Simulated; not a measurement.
Reactions of C2H10GeSi, SMILES `C[SiH2][GeH2][CH3]`.

Calculated with an electronic-structure code (gas phase, PBE0-D4/def2-TZVP geometries, no zero-point term in ΔE). CBS: MP2 limit from def2 TZ/QZ plus the TZ coupled-cluster correction, frozen cores. This one scheme is used for every species. DFT in def2-TZVPP. def2 core potentials past Kr. For Ge, Hf outer-core shells are correlated without core-valence functions, which leaves a few kJ/mol of doubt a bond. Scalar relativity is left out up to krypton. Each species was taken in one conformer, which may not be the lowest.

```tsv
reaction	r2SCAN-D4 (kJ/mol)	MP2/CBS(def2) (kJ/mol)	ωB97M-V (kJ/mol)	B2PLYP (kJ/mol)
`C[SiH2][GeH2][CH3]` + H₂O → `C[SiH2][GeH2][OH]` + CH₄	-42	-30	-38	-44
`C[SiH2][GeH2][CH3]` + `[OH][GeH3]` → `C[SiH2][O][GeH3]` + `[CH3][GeH3]`	-93	-99	-98	-101
`C[SiH2][GeH2][CH3]` + `C=NC=O` → `C=[N][GeH2][CH3]` + `C[SiH2]C=O`	45	30	33	33
`C[SiH2][GeH2][CH3]` → `C[SiH](C)[GeH3]`	-18	-14	-17	-14
`C[SiH2][GeH2][CH3]` + `PN1C[SiH2]1` → `C[SiH2][GeH2][PH2]` + `CN1C[SiH2]1`	16	27	23	23
`C[SiH2][GeH2][CH3]` + `[NH2][Hf]([OH])([OH])[OH]` → `C[O][Hf]([NH2])([OH])[OH]` + `C[SiH2][GeH3]`	73	87	74	71
`C[SiH2][GeH2][CH3]` + H₂S → `C[SiH2][GeH2][SH]` + CH₄	-74	-71	-70	-71
`C[SiH2][GeH2][CH3]` + `CCO` → `CCO[SiH2]C` + `[CH3][GeH3]`	-79	-84	-84	-86
`C[SiH2][GeH2][CH3]` + PH₃ → `[CH3][GeH2][SiH2]P` + CH₄	-36	-35	-29	-30
`C[SiH2][GeH2][CH3]` → `C[CH2][GeH2][SiH3]`	50	49	49	48
```

Question: Give the CCSD(T)/CBS values in the same order. (Estimate.)

Answer: Computed: -32, -96, 31, -14, 22, 79, -68, -80, -33, 46 kJ/mol.

Largest T1 diagnostic: 0.016, for `C=NC=O`.

Wall-clock times of runs on species here (3 to 15 atoms): PBE0-D4/def2-TZVPP single point (24 runs), 0.2 to 23 s each on 2 to 4 threads, plus one NVIDIA H100 GPU for 5 of the runs; PBE0-D4/def2-TZVP vibrational analysis (16 runs), 0.8 s to 5.6 min each on 2 to 4 threads, plus one NVIDIA H100 GPU for one of the runs. They ran on various AMD EPYC, Arm Neoverse and Intel Xeon processors (where recorded). Some hosts and some GPUs were shared, and the program was a development build.
